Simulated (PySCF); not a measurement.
PySCF input for Mg(Me)(OSiH3) (CH6MgOSi), SMILES [O]([SiH3])[Mg][CH3], B3LYP/def2-TZVP. Coordinates come from a PBE0-D3(BJ)/def2-SVP optimisation. The structure was generated by enumeration; whether it is a known compound was not checked. The values are those of a single conformer.

```python
import numpy as np
from pyscf import gto, scf, dft, lo
from pyscf.data import radii
from pyscf.prop.polarizability import rks as pol

mol = gto.M(
    atom='''
    Mg    0.00000000    0.00000000    1.18811346
    C    -0.00000000   -0.00000000    3.26813886
    H     0.57668508   -0.84694429    3.67640187
    H    -1.02181781   -0.07595178    3.67640187
    H     0.44513274    0.92289607    3.67640188
    O     0.00000000   -0.00000000   -0.61842762
    Si   -0.00000000   -0.00000000   -2.25235411
    H    -0.89034227   -1.07438960   -2.80500728
    H     1.37561982   -0.23386422   -2.80500728
    H    -0.48527755    1.30825383   -2.80500728
    ''',
    basis='def2-TZVP',
    charge=0,
    spin=0,
    symmetry=True,
    max_memory=1600,
    verbose=4,
)
mf = dft.RKS(mol, xc='b3lyp').density_fit(auxbasis='def2-universal-jkfit')
mf.grids.level = 3
mf.conv_tol = 1e-10
mf.max_cycle = 100
mf.kernel()
mf.analyze()

# [left out here: the lines that compute and print the populations, bond orders and multipoles]
```

Log of the run:

```
PySCF version 2.14.0

[INPUT] verbose = 4
[INPUT] num. atoms = 10
[INPUT] num. electrons = 46
[INPUT] charge = 0
[INPUT] spin (= nelec alpha-beta = 2S) = 0
[INPUT] symmetry True subgroup None
[INPUT] Mole.unit = angstrom
[INPUT] Symbol           X                Y                Z      unit          X                Y                Z       unit  Magmom
[INPUT]  1 Mg     0.000000000000   0.000000000000   1.188113460000 AA    0.000000000000   0.000000000000   2.245209044309 Bohr   0.0
[INPUT]  2 C      0.000000000000   0.000000000000   3.268138860000 AA    0.000000000000   0.000000000000   6.175887382448 Bohr   0.0
[INPUT]  3 H      0.576685080000  -0.846944290000   3.676401870000 AA    1.089776861323  -1.600492750864   6.947392658139 Bohr   0.0
[INPUT]  4 H     -1.021817810000  -0.075951780000   3.676401870000 AA   -1.930955810103  -0.143528062873   6.947392658139 Bohr   0.0
[INPUT]  5 H      0.445132740000   0.922896070000   3.676401880000 AA    0.841178967677   1.744020813737   6.947392677036 Bohr   0.0
[INPUT]  6 O      0.000000000000   0.000000000000  -0.618427620000 AA    0.000000000000   0.000000000000  -1.168658829667 Bohr   0.0
[INPUT]  7 Si     0.000000000000   0.000000000000  -2.252354110000 AA    0.000000000000   0.000000000000  -4.256332403438 Bohr   0.0
[INPUT]  8 H     -0.890342270000  -1.074389600000  -2.805007280000 AA   -1.682503047424  -2.030302095081  -5.300695536611 Bohr   0.0
[INPUT]  9 H      1.375619820000  -0.233864220000  -2.805007280000 AA    2.599544711323  -0.441939326135  -5.300695536611 Bohr   0.0
[INPUT] 10 H     -0.485277550000   1.308253830000  -2.805007280000 AA   -0.917041663900   2.472241440113  -5.300695536611 Bohr   0.0

nuclear repulsion = 173.42367267178
point group symmetry = C3, use subgroup C1
symmetry origin: [ 4.10810036e-10  4.10810024e-10 -1.64324006e-09]
symmetry axis x: [ 8.36884302e-01 -5.47379818e-01 -2.08577338e-10]
symmetry axis y: [ 5.47379818e-01  8.36884302e-01 -3.17062245e-11]
symmetry axis z: [ 1.91910478e-10 -8.76368198e-11  1.00000000e+00]
num. orbitals of irrep A = 167
number of shells = 71
number of NR pGTOs = 256
number of NR cGTOs = 167
basis = def2-TZVP
ecp = {}


[settings echo left out]
init E= -606.520425958305
  HOMO = -0.326970245351613  LUMO = -0.10278159259407  gap/eV = 6.10048
cycle= 1 E= -606.47084269523  delta_E= 0.0496  |g|= 1.09  |ddm|= 2.39
  HOMO = -0.0904351106379551  LUMO = -0.00855882525793907  gap/eV = 2.22797
cycle= 2 E= -605.432758314566  delta_E= 1.04  |g|= 2.38  |ddm|= 2.08
  HOMO = -0.246301875429296  LUMO = -0.0514945549900361  gap/eV = 5.30098
cycle= 3 E= -606.681899132916  delta_E= -1.25  |g|= 0.281  |ddm|= 1.66
  HOMO = -0.279766967838818  LUMO = -0.0536232479406848  gap/eV = 6.15368
cycle= 4 E= -606.693956153522  delta_E= -0.0121  |g|= 0.178  |ddm|= 0.304
  HOMO = -0.269297232988984  LUMO = -0.0479464886164962  gap/eV = 6.02326
cycle= 5 E= -606.701995683258  delta_E= -0.00804  |g|= 0.0166  |ddm|= 0.123
  HOMO = -0.270181692648675  LUMO = -0.0489124132556142  gap/eV = 6.02104
cycle= 6 E= -606.702055206865  delta_E= -5.95e-05  |g|= 0.00415  |ddm|= 0.0163
  HOMO = -0.26991859559685  LUMO = -0.0488894466311933  gap/eV = 6.01451
cycle= 7 E= -606.702058581941  delta_E= -3.38e-06  |g|= 0.000589  |ddm|= 0.00403
  HOMO = -0.269875879037809  LUMO = -0.0488337653656856  gap/eV = 6.01486
cycle= 8 E= -606.702058675579  delta_E= -9.36e-08  |g|= 0.000138  |ddm|= 0.000851
  HOMO = -0.26989397333927  LUMO = -0.0488412244742165  gap/eV = 6.01515
cycle= 9 E= -606.702058679591  delta_E= -4.01e-09  |g|= 2.08e-05  |ddm|= 0.000138
  HOMO = -0.269893668026722  LUMO = -0.0488409901778937  gap/eV = 6.01515
cycle= 10 E= -606.70205867968  delta_E= -8.97e-11  |g|= 4.18e-06  |ddm|= 2.04e-05
  HOMO = -0.269892933155271  LUMO = -0.0488406430035155  gap/eV = 6.01514
Extra cycle  E= -606.702058679674  delta_E= 6.03e-12  |g|= 7.09e-06  |ddm|= 6.95e-06
converged SCF energy = -606.702058679674
**** SCF Summaries ****
Total Energy =                        -606.702058679674337
Nuclear Repulsion Energy =             173.423672671780395
One-electron Energy =                -1185.778886578586707
Two-electron Energy =                  405.653155227132004
Two-electron Coulomb Energy =          459.486668232744364
DFT Exchange-Correlation Energy =      -53.833513005612339
HOMO-LUMO gap [eV] =                     6.015139197924458
**** MO energy ****
MO #1   energy= -66.1016062315079  occ= 2
MO #2   energy= -46.8196720192276  occ= 2
MO #3   energy= -19.0818095428921  occ= 2
MO #4   energy= -10.1432110256215  occ= 2
MO #5   energy= -5.25988341566558  occ= 2
MO #6   energy= -3.6182844867465   occ= 2
MO #7   energy= -3.61776656925524  occ= 2
MO #8   energy= -3.61776656405589  occ= 2
MO #9   energy= -3.10634940702866  occ= 2
MO #10  energy= -1.85308362141794  occ= 2
MO #11  energy= -1.85308361328957  occ= 2
MO #12  energy= -1.8451769535219   occ= 2
MO #13  energy= -0.919494176747236 occ= 2
MO #14  energy= -0.66128821572881  occ= 2
[...]
MO #160 energy= 6.59374120244944   occ= 0
MO #161 energy= 6.64290460075713   occ= 0
MO #162 energy= 6.64290466582601   occ= 0
MO #163 energy= 6.81014726981282   occ= 0
MO #164 energy= 7.12614478965685   occ= 0
MO #165 energy= 11.1529154184901   occ= 0
MO #166 energy= 22.0709650265916   occ= 0
MO #167 energy= 43.4533576559869   occ= 0
 ** Mulliken pop on meta-lowdin orthogonal AOs  **
 ** Mulliken pop  **
pop of  0 Mg 1s           1.99998
pop of  0 Mg 2s           1.99968
pop of  0 Mg 3s           0.53704
pop of  0 Mg 4s           0.00450
pop of  0 Mg 5s           0.00019
pop of  0 Mg 2px          1.99977
pop of  0 Mg 2py          1.99977
pop of  0 Mg 2pz          1.99992
pop of  0 Mg 3px          0.01711
pop of  0 Mg 3py          0.01711
pop of  0 Mg 3pz          0.01744
pop of  0 Mg 4px          0.00067
pop of  0 Mg 4py          0.00067
pop of  0 Mg 4pz          0.00606
pop of  0 Mg 5px          0.00055
pop of  0 Mg 5py          0.00055
pop of  0 Mg 5pz          0.00174
pop of  0 Mg 3dxy         0.00000
pop of  0 Mg 3dyz         0.00055
pop of  0 Mg 3dz^2        0.00068
pop of  0 Mg 3dxz         0.00055
pop of  0 Mg 3dx2-y2      0.00000
pop of  0 Mg 4dxy         0.00003
pop of  0 Mg 4dyz         0.00610
pop of  0 Mg 4dz^2        0.00327
pop of  0 Mg 4dxz         0.00610
pop of  0 Mg 4dx2-y2      0.00003
pop of  0 Mg 5dxy         0.00001
pop of  0 Mg 5dyz         0.00048
pop of  0 Mg 5dz^2        0.00026
pop of  0 Mg 5dxz         0.00048
pop of  0 Mg 5dx2-y2      0.00001
pop of  1 C 1s            1.99988
pop of  1 C 2s            1.16380
pop of  1 C 3s            0.00535
pop of  1 C 4s            0.00145
pop of  1 C 5s            0.00025
pop of  1 C 2px           1.12577
pop of  1 C 2py           1.12577
pop of  1 C 2pz           1.42986
pop of  1 C 3px           0.00058
pop of  1 C 3py           0.00058
pop of  1 C 3pz           0.01696
pop of  1 C 4px           0.00051
pop of  1 C 4py           0.00051
pop of  1 C 4pz           0.00019
pop of  1 C 3dxy          0.00073
pop of  1 C 3dyz          0.00020
pop of  1 C 3dz^2         0.00114
pop of  1 C 3dxz          0.00020
pop of  1 C 3dx2-y2       0.00073
pop of  1 C 4dxy          0.00012
pop of  1 C 4dyz          0.00038
pop of  1 C 4dz^2         0.00019
pop of  1 C 4dxz          0.00038
pop of  1 C 4dx2-y2       0.00012
pop of  1 C 4f-3          0.00004
pop of  1 C 4f-2          0.00001
pop of  1 C 4f-1          0.00000
pop of  1 C 4f+0          0.00066
pop of  1 C 4f+1          0.00000
pop of  1 C 4f+2          0.00001
pop of  1 C 4f+3          0.00084
pop of  2 H 1s            0.88675
pop of  2 H 2s            0.00255
pop of  2 H 3s            0.00210
pop of  2 H 2px           0.00017
pop of  2 H 2py           0.00033
pop of  2 H 2pz           0.00037
pop of  3 H 1s            0.88675
pop of  3 H 2s            0.00255
pop of  3 H 3s            0.00210
pop of  3 H 2px           0.00046
pop of  3 H 2py           0.00004
pop of  3 H 2pz           0.00037
pop of  4 H 1s            0.88675
pop of  4 H 2s            0.00255
pop of  4 H 3s            0.00210
pop of  4 H 2px           0.00012
pop of  4 H 2py           0.00038
pop of  4 H 2pz           0.00037
pop of  5 O 1s            1.99995
pop of  5 O 2s            1.72417
pop of  5 O 3s            0.00557
pop of  5 O 4s            0.00117
pop of  5 O 5s            0.00007
pop of  5 O 2px           1.86053
pop of  5 O 2py           1.86053
pop of  5 O 2pz           1.66346
pop of  5 O 3px           0.01483
pop of  5 O 3py           0.01483
pop of  5 O 3pz           0.00560
pop of  5 O 4px           0.00008
pop of  5 O 4py           0.00008
pop of  5 O 4pz           0.00229
pop of  5 O 3dxy          0.00002
pop of  5 O 3dyz          0.00014
pop of  5 O 3dz^2         0.00311
pop of  5 O 3dxz          0.00014
pop of  5 O 3dx2-y2       0.00002
pop of  5 O 4dxy          0.00001
pop of  5 O 4dyz          0.00001
pop of  5 O 4dz^2         0.00043
pop of  5 O 4dxz          0.00001
pop of  5 O 4dx2-y2       0.00001
pop of  5 O 4f-3          0.00000
pop of  5 O 4f-2          0.00000
pop of  5 O 4f-1          0.00031
pop of  5 O 4f+0          0.00064
pop of  5 O 4f+1          0.00031
pop of  5 O 4f+2          0.00000
pop of  5 O 4f+3          0.00000
pop of  6 Si 1s           1.99999
pop of  6 Si 2s           1.99964
pop of  6 Si 3s           1.01041
pop of  6 Si 4s           0.00575
pop of  6 Si 5s           0.00037
pop of  6 Si 2px          1.99986
pop of  6 Si 2py          1.99986
pop of  6 Si 2pz          1.99985
pop of  6 Si 3px          0.82495
pop of  6 Si 3py          0.82495
pop of  6 Si 3pz          0.47373
pop of  6 Si 4px          0.00870
pop of  6 Si 4py          0.00870
pop of  6 Si 4pz          0.01214
pop of  6 Si 5px          0.00069
pop of  6 Si 5py          0.00069
pop of  6 Si 5pz          0.00221
pop of  6 Si 6px          0.00007
pop of  6 Si 6py          0.00007
pop of  6 Si 6pz          0.00022
pop of  6 Si 3dxy         0.00507
pop of  6 Si 3dyz         0.01611
pop of  6 Si 3dz^2        0.00649
pop of  6 Si 3dxz         0.01611
pop of  6 Si 3dx2-y2      0.00507
pop of  6 Si 4dxy         0.00145
pop of  6 Si 4dyz         0.00149
pop of  6 Si 4dz^2        0.00263
pop of  6 Si 4dxz         0.00149
pop of  6 Si 4dx2-y2      0.00145
pop of  6 Si 4f-3         0.00019
pop of  6 Si 4f-2         0.00028
pop of  6 Si 4f-1         0.00020
pop of  6 Si 4f+0         0.00123
pop of  6 Si 4f+1         0.00020
pop of  6 Si 4f+2         0.00028
pop of  6 Si 4f+3         0.00061
pop of  7 H 1s            1.13582
pop of  7 H 2s            0.00269
pop of  7 H 3s            0.00134
pop of  7 H 2px           0.00163
pop of  7 H 2py           0.00235
pop of  7 H 2pz           0.00053
pop of  8 H 1s            1.13582
pop of  8 H 2s            0.00269
pop of  8 H 3s            0.00134
pop of  8 H 2px           0.00382
pop of  8 H 2py           0.00015
pop of  8 H 2pz           0.00053
pop of  9 H 1s            1.13582
pop of  9 H 2s            0.00269
pop of  9 H 3s            0.00134
pop of  9 H 2px           0.00051
pop of  9 H 2py           0.00346
pop of  9 H 2pz           0.00053
 [note: PySCF takes these on meta-Lowdin orbitals]
 ** Mulliken atomic charges  **
charge of    0Mg =      1.37867
charge of    1C =     -0.87725
charge of    2H =      0.10773
charge of    3H =      0.10773
charge of    4H =      0.10773
charge of    5O =     -1.15834
charge of    6Si =      0.76680
charge of    7H =     -0.14436
charge of    8H =     -0.14436
charge of    9H =     -0.14436
Dipole moment(X, Y, Z, Debye): -0.00001,  0.00001,  2.00103
Mulliken charges [ 0.8646 -0.7366  0.1345  0.1345  0.1345 -0.6027  0.3354 -0.0881 -0.0881
 -0.0881] spin [0. 0. 0. 0. 0. 0. 0. 0. 0. 0.]
lowdin charges [ 0.5861 -0.6274  0.1237  0.1237  0.1237 -0.2501  0.1058 -0.0618 -0.0618
 -0.0618] spin [0. 0. 0. 0. 0. 0. 0. 0. 0. 0.]
meta_lowdin charges [ 1.3787 -0.8773  0.1077  0.1077  0.1077 -1.1583  0.7668 -0.1444 -0.1444
 -0.1444] spin [0. 0. 0. 0. 0. 0. 0. 0. 0. 0.]
IAO charges [ 1.4898 -1.018   0.1338  0.1338  0.1338 -1.2244  0.9035 -0.1841 -0.1841
 -0.1841] spin [0. 0. 0. 0. 0. 0. 0. 0. 0. 0.]
bond order Mg1-C2: Mayer 0.873, Wiberg (Lowdin) 1.001
bond order C2-H3: Mayer 0.947, Wiberg (Lowdin) 0.929
bond order C2-H4: Mayer 0.947, Wiberg (Lowdin) 0.929
bond order C2-H5: Mayer 0.947, Wiberg (Lowdin) 0.929
bond order Mg1-O6: Mayer 0.761, Wiberg (Lowdin) 1.088
bond order Mg1-Si7: Mayer 0.034, Wiberg (Lowdin) 0.157
bond order O6-Si7: Mayer 1.220, Wiberg (Lowdin) 1.804
bond order Si7-H8: Mayer 0.941, Wiberg (Lowdin) 0.964
bond order Si7-H9: Mayer 0.941, Wiberg (Lowdin) 0.964
bond order Si7-H10: Mayer 0.941, Wiberg (Lowdin) 0.964
dipole / D [-0.     0.     2.001] traceless quadrupole (Buckingham) / D A [[ 5.65440e+00 -0.00000e+00 -1.00000e-04]
 [-0.00000e+00  5.65440e+00  1.00000e-04]
 [-1.00000e-04  1.00000e-04 -1.13089e+01]]
ESP charges [ 1.0048 -1.0153  0.1926  0.1922  0.193  -0.6195  0.3351 -0.094  -0.0945
 -0.0945]
Isotropic polarizability 66.5454986719
Polarizability anisotropy 25.655118094
```

Self-consistency was reached.
